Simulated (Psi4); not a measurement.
Here is a job for Psi4: silicon monosulfide with its bond stretched to 2.2 times its relaxed length, run as a closed-shell singlet with restricted HF.
```
memory 2 GB

molecule {
0 1
  Si    0.00000000    0.00000000   -3.46646141
  S     0.00000000    0.00000000    0.93327807
}

set basis 6-31g**
set stability_analysis check
set scf_type pk

energy('scf')
print_variables()
```

What number of basis functions does HF/6-31G** (Psi4) give?

38

What nuclear repulsion energy does HF/6-31G** give?

26.9415 Eh

Give the total energy at the level HF/6-31G**.

-686.0226 Eh

Give the dipole moment at the level HF/6-31G**.

11.28 D. This belongs to the stretched, closed-shell state: restricted HF keeps the electrons paired as the bond breaks and so gives ionic terms too much weight, while the separated ground-state atoms are neutral.
